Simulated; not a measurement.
The numbers below are computed, except where a source is named.
Rn III, 84 electrons, occupied as [Hg] 6p4.

Level of theory: scalar-relativistic Kohn-Sham, r2SCAN, spin-unpolarised, spherical densities, finite nucleus; meta-GGA in the generalised Kohn-Sham scheme; Fermi nuclear charge, rms radius 5.6915 fm (a radial shooting solver on a logarithmic mesh with Libxc functionals).

Energy parts (Ry):
part                        energy
total                  -47098.0117
kinetic                 53972.4816
electron-nucleus      -118010.6345
Hartree                 17778.9864
exchange-correlation     -838.8452

Orbitals (lengths in bohr, moments of r in powers of bohr; <r^-3> diverges for s and p1/2; r(90%) holds 90 % of the orbital's charge):
orbital	occ.	eigenvalue (Ry)	<r^-3>	r(90%)	<1/r>	<r^4>
1s	2	-7253.524	-	0.0277	109.2	2.787e-07
2s	2	-1324.514	-	0.0985	25.72	0.00003937
2p	6	-1123.509	35860	0.0948	22.18	0.00003380
3s	2	-326.9225	-	0.239	9.532	0.001397
3p	6	-269.8568	8493	0.248	8.514	0.001598
3d	10	-214.9736	994.5	0.233	7.947	0.001231
4s	2	-79.63701	-	0.510	4.122	0.02948
4p	6	-60.87790	2144	0.551	3.683	0.03995
4d	10	-40.13603	225.4	0.591	3.318	0.05220
4f	14	-17.57067	47.90	0.639	2.950	0.07207
5s	2	-16.54349	-	1.09	1.782	0.6275
5p	6	-11.07486	441.8	1.25	1.540	1.060
5d	10	-4.94192	34.65	1.58	1.225	2.753
6s	2	-3.02699	-	2.61	0.7130	20.00
6p	4	-1.85487	59.63	3.23	0.5680	46.84

The highest occupied level is 6p at -25.237 eV. Summed over all electrons, <r^2> = 55.91 bohr^2, which gives a Langevin (diamagnetic) susceptibility term of -44.3 x 10^-6 cm^3/mol. The density falls to 0.001 e/bohr^3 at r = 4.00 bohr. The electron density at the nucleus is 4.092e+06 e/bohr^3 (large components only).

Run time: the run behind this took 0.18 s of wall time on one thread (processor not recorded).
